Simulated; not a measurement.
Question: Charge is removed step by step from the 1s1/2 level of the promethium ion Pm59+, starting from [He]. All-electron calculation, Dirac Kohn-Sham, PBE, spin-unpolarised, spherical densities, point nucleus. Program: a radial shooting solver on a logarithmic mesh with Libxc functionals. At the starting occupation the eigenvalue is -51886 eV. Estimate the energy to remove one whole electron from this level, the eigenvalue at the end, and how far E(n) bends from a straight line.

Answer: Delta-SCF 52386 eV; final eigenvalue -52878 eV; the deviation from the straight line is -124.137 eV at 0.5 electron removed, the largest on the grid computed. Slater's transition state (half an electron removed) gives 52387 eV. Integrating minus the eigenvalue over the occupation (Janak's theorem) gives 52386 eV. The mean slope of the eigenvalue, de/dn, is 992 eV per electron. Ionisation energy of Pm59+ in the NIST Atomic Spectra Database: 52144.3 eV (theoretical).

Beside tabulated values, note that spin-unpolarised runs miss the spin-polarisation part of the exchange energy of open shells.

Run times: 5 timed runs behind this took 0.03 s of wall time each, on one thread (processor not recorded).
